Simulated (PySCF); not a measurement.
C2H6Cl2Sn (SMILES [CH3][Sn]([CH3])([Cl])[Cl]), singlet, at a GFN2-xTB geometry (such geometries of metal compounds can be far from the true shape) (all electrons, no relativity). Base run: M062X/STO-3G run with PySCF.

PySCF was given this input:
```python
from pyscf import gto, scf, dft

mol = gto.M(
    atom='''
C     1.80274258   -1.51892946    0.13022470
Sn   -0.01552912   -0.26777656   -0.05001192
C    -1.95844921   -1.15908069   -0.62853208
Cl    0.45401961    1.44019862   -1.56676734
Cl   -0.32257777    0.82263295    1.98839743
H     1.64728004   -2.25891613    0.90564891
H     2.63055354   -0.87076108    0.39427872
H     1.99607754   -2.00130122   -0.82002828
H    -2.68555220   -0.35840678   -0.70224067
H    -2.26178223   -1.86871977    0.13139445
H    -1.85039202   -1.65314243   -1.58632442
''',
    basis='sto-3g',
    verbose=5,
)

mf = dft.RKS(mol)
mf.xc = 'm062x'
mf.kernel()
```

Each row names what was changed in the base input (with any setting that the change needs).

| change | ΔE vs base (eV) | <S^2> | SCF cycles | dipole (D) |
|---|---|---|---|---|
| base | 0.00 | 0.000 | 8 | 4.13 |
| reference = unrestricted | 0.00 | 0.000 | 9 | 4.13 |
| charge = -1; multiplicity = 2 | 5.16 | 0.752 | 10 | - |
| charge = 0; multiplicity = 3; reference = restricted open-shell | 7.69 | 2.000 | 16 | 4.33 |
| charge = 1; multiplicity = 4 | 16.38 | 3.765 | 24 | - |
| charge = 0; multiplicity = 5; reference = restricted open-shell | 16.00 | 6.000 | 18 | 3.64 |
| charge = -1; multiplicity = 2; reference = restricted open-shell | 5.17 | 0.750 | 9 | - |
| charge = 0; multiplicity = 5 | 15.96 | 6.005 | 22 | 3.63 |
| charge = 0; multiplicity = 3 | 7.63 | 2.010 | 13 | 4.35 |
| charge = 1; multiplicity = 2 | 8.98 | 0.759 | 12 | - |
| charge = 2; multiplicity = 1 | 24.54 | 0.000 | 12 | - |

Open shells are given as the SCF converged; they aren't shown to be the lowest states, and a large step between rows can be another state.

All states are at the same geometry, so the differences are vertical. Another spin state of an ion may lie lower. Anions depend strongly on diffuse functions, and one that lies above the neutral species isn't bound at this level. A row whose <S^2> is well above S(S+1) is a mixture of spin states.
